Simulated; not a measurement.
Initial-state core-level shifts of the uranium ion U+ when its valence configuration changes from [Rn] 5f3 7s2. All-electron calculation, scalar-relativistic Kohn-Sham, r2SCAN, spin-polarised, spherical densities, finite nucleus; open shells are filled with parallel spins first (spin-orbit coupling, left out, can overturn this in heavy ions); meta-GGA in the generalised Kohn-Sham scheme; Fermi nuclear charge, rms radius 5.8571 fm. Program: a radial shooting solver on a logarithmic mesh with Libxc functionals. Shifts are changes of the shell-averaged eigenvalues in eV (positive: less bound); the change of the density at the nucleus, which sets a Mossbauer isomer shift, is in e/bohr^3, on a base of 6.763e+06.

valence               3s       3d       4f       5s  density at nucleus
5f3 7p2           -2.413   -2.413   -2.413   -2.413              -367.6
5f3 7s1 7p1       -1.149   -1.149   -1.149   -1.149              -183.5
5f4 7s1           +6.093   +6.088   +6.081   +6.008              -288.1
5f2.5 6d0.5 7s2   -2.641   -2.635   -2.627   -2.562               +64.9
5f3 6d1 7p1       +0.182   +0.186   +0.174   +0.171              -380.3
5f2 6d1 7s1 7p1   -6.517   -6.506   -6.485   -6.338               -66.0
5f2 7s2 7p1       -8.387   -8.381   -8.338   -8.170              +174.6
5f2.5 7s2 7p0.5   -4.103   -4.100   -4.083   -4.012               +82.4
5f1 7s2 7p2      -17.454  -17.442  -17.310  -16.867              +380.4

Cost: 10 timed runs behind this needed 0.34 to 0.55 s of wall time each (median 0.42 s), on one thread (processor not recorded).
